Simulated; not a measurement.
Program: an electronic-structure code. Geometries: PBE0-D4/def2-TZVP. ΔE: electronic, gas phase. CCSD(T)/CBS adds triple-zeta CCSD(T) − MP2 to the extrapolated MP2 energy (def2 sets, frozen cores). This one scheme is used for every species. Elements past krypton have def2 core potentials. For I outer-core shells are correlated without core-valence functions, which leaves a few kJ/mol of doubt a bond.

Consider the redistribution: `[Cl][Al]1[CH2][AlH]1` + `Cl[SiH](Cl)I` → `[I][Al]1[CH2][AlH]1` + trichlorosilane.

```json
{"species": "`[Cl][Al]1[CH2][AlH]1`", "CCSD(T)/CBS(def2) energy (Eh)": "-983.67802"}
{"species": "`Cl[SiH](Cl)I`", "CCSD(T)/CBS(def2) energy (Eh)": "-1506.81701"}
{"species": "`[I][Al]1[CH2][AlH]1`", "CCSD(T)/CBS(def2) energy (Eh)": "-821.33231"}
{"species": "`Cl[SiH](Cl)Cl`", "CCSD(T)/CBS(def2) energy (Eh)": "-1669.16736"}
```

Task: Work out ΔE.

Result: ΔE = (-821.33231) + (-1669.16736) − (-983.67802) − (-1506.81701) = -0.00464 Eh = -2.9 kcal/mol.

Task: What do rigid-rotor, harmonic-oscillator terms from PBE0-D4/def2-TZVP frequencies (298.15 K, 1 bar) make of the CCSD(T)/CBS value? (An estimate is asked.)

Result: the program gave: ΔZPE = +0.2 kcal/mol, ΔH = -2.8 kcal/mol, ΔS = -9 J/(mol·K), ΔG = -2.1 kcal/mol.

Largest T1 diagnostic among the species: 0.013.

From BLYP to BHLYP (50 % exact exchange), in def2-TZVPP and without D4, ΔE moves by −0.9 kcal/mol. Leaving LDA and LC-ωPBE aside and taking each functional with its dispersion term where it has one, the values, not all of them listed here, spread over 1.7 kcal/mol, from PBE-QIDH to BLYP-D4.

Wall-clock times of runs on species here (5 to 7 atoms): BLYP-D4/def2-TZVPP single point (4 runs), 0.95 to 3.1 s each; PBE0-D4/def2-TZVPP single point (4 runs), 1.4 to 4.4 s each; PBE0-D4/def2-TZVP relaxation (4 runs), 6.5 to 54 s each; PBE0-D4/def2-TZVP vibrational analysis (4 runs), 30 s to 2.8 min each. They ran on 2 to 4 threads of Arm Neoverse V1 or Arm Neoverse V2 (where recorded). Some hosts were shared with other jobs. The program was a development build.
